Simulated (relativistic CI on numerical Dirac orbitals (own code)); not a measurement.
# Radial parameters of Cn⁵²⁺

Calculated at this level of theory: Dirac-Coulomb-Breit CI, orbitals from a KLI potential per configuration, QED by a radiative potential, unscaled Slater integrals (own radial code, finite nucleus).

Slater integrals F^k, G^k are unscaled and averaged over j, outside the closed core [Kr]; ζ comes from projecting the Hamiltonian with its Breit term on Σ l·s of the shell.

- 4d10 4f13 5s: ζ(4f) = 86956, G^3(4f,5s) = 66007 cm⁻¹; <r>(4f) = 0.2402, <r^2>(4f) = 0.0658, <r>(5s) = 0.4141, <r^2>(5s) = 0.1918 (bohr units).
- 4d10 4f12 5s2: F^2(4f,4f) = 442620, F^4(4f,4f) = 289650, F^6(4f,4f) = 212190, ζ(4f) = 87990 cm⁻¹; <r>(4f) = 0.2391, <r^2>(4f) = 0.06517 (bohr units).
- 4d10 4f13 5p: ζ(4f) = 87113, F^2(4f,5p) = 182470, G^2(4f,5p) = 53887, G^4(4f,5p) = 51656, ζ(5p) = 1.5346e+06 cm⁻¹; <r>(4f) = 0.2401, <r^2>(4f) = 0.06573, <r>(5p) = 0.4523, <r^2>(5p) = 0.2302 (bohr units).

Averages of the first 10 configurations, taken without configuration mixing, which lowers the lowest level and can move excited configurations by several eV; other configurations of the list can lie among them:

```json
{"Configuration": "4d10 4f14", "Parity": "even", "States": "1", "Average energy above the lowest level (eV)": "0.1"}
{"Configuration": "4d10 4f13 5s", "Parity": "odd", "States": "28", "Average energy above the lowest level (eV)": "421.8"}
{"Configuration": "4d10 4f12 5s2", "Parity": "even", "States": "91", "Average energy above the lowest level (eV)": "860.5"}
{"Configuration": "4d10 4f13 5p", "Parity": "even", "States": "84", "Average energy above the lowest level (eV)": "726.2"}
{"Configuration": "4d10 4f12 5s 5p", "Parity": "odd", "States": "1092", "Average energy above the lowest level (eV)": "1160.4"}
{"Configuration": "4d9 4f14 5s", "Parity": "even", "States": "20", "Average energy above the lowest level (eV)": "985.5"}
{"Configuration": "4d10 4f13 5d", "Parity": "odd", "States": "140", "Average energy above the lowest level (eV)": "1021.7"}
{"Configuration": "4d9 4f13 5s2", "Parity": "odd", "States": "140", "Average energy above the lowest level (eV)": "1419.9"}
{"Configuration": "4d10 4f12 5s 5d", "Parity": "even", "States": "1820", "Average energy above the lowest level (eV)": "1460.1"}
{"Configuration": "4d10 4f12 5p2", "Parity": "even", "States": "1365", "Average energy above the lowest level (eV)": "1470.3"}
```

The calculation behind this needed 1.4 s on one thread (processor not recorded).
